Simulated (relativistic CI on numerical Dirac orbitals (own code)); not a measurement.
Radial Dirac CI calculation of Pm⁴⁺: levels, rates and radial parameters.

Command:

```sh
python run_levels.py task.json out
```

Input:

```
atom Pm  Z=61  charge=4  electrons=57
nucleus A=145  rms_radius_fm=4.9620
hamiltonian dirac-coulomb  breit=on  qed=on  c_scale=1
orbitals kli  potential=per-configuration
slater_scale 0.85
correlation p86
mixing on
configurations
  [Xe] 4f3
  [Xe] 4f2 5d
  [Kr] 4d10 4f5 5s2 5p4
  [Kr] 4d10 4f4 5s2 5p5
  [Kr] 4d10 4f3 5s2 5p5 5d
  [Xe] 4f 5d2
  [Xe] 4f2 6s
  [Xe] 4f2 6p
  [Kr] 4d10 4f3 5s2 5p5 5f
  [Kr] 4d10 4f3 5s 5p6 5d
end
```

Hardware: one thread of Intel Xeon 6975P-C, on a shared host. Rates were computed among at most 60 levels.

Q: How large is the problem, and how long does it take?

A: 9706 determinants at the lowest M give 9706 levels; 94 SCF iterations in all; about 14 s of CPU and 0.49 GiB at the peak.
